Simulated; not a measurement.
Results of a calculation; reference values are marked as such.
Species: the nobelium ion No2+. Configuration: [Rn] 5f14.

Level of theory: scalar-relativistic Kohn-Sham, PBE, spin-polarised, spherical densities, point nucleus; hard spherical wall at 2 bohr (a radial shooting solver on a logarithmic mesh with Libxc functionals).

Energy parts (hartree):
| part | energy |
|---|---|
| total | -36582.0852 |
| kinetic | 45595.0532 |
| electron-nucleus | -95128.1804 |
| Hartree | 13526.6332 |
| exchange-correlation | -575.5913 |

Orbitals (lengths in bohr, moments of r in powers of bohr):
orbital,occ.,eigenvalue (hartree),<1/r>
1s,2,-5528.423,151.4
2s,2,-1075.899,35.68
2p,6,-853.1373,27.63
3s,2,-279.0873,12.96
3p,6,-218.7640,10.75
3d,10,-175.2696,9.831
4s,2,-74.13625,5.672
4p,6,-54.57160,4.811
4d,10,-37.99932,4.333
4f,14,-21.44497,3.991
5s,2,-16.24820,2.624
5p,6,-10.00270,2.198
5d,10,-4.36049,1.831
6s,2,-1.50859,1.177
6p,6,0.29453,1.072
5f,14,0.76183,1.359
6d,0,2.45100,1.066
7s,0,5.24300,1.208
7p,0,7.54704,1.233

The highest occupied level is 5f at 20.730 eV. Summed over all electrons, <r^2> = 38.87 bohr^2, which gives a Langevin (diamagnetic) susceptibility term of -30.8 x 10^-6 cm^3/mol. The density falls to 0.001 e/bohr^3 at r = 1.97 bohr. The pressure on the wall is 16900 GPa.

Cost: the run behind this took 0.36 s on one thread (processor not recorded).
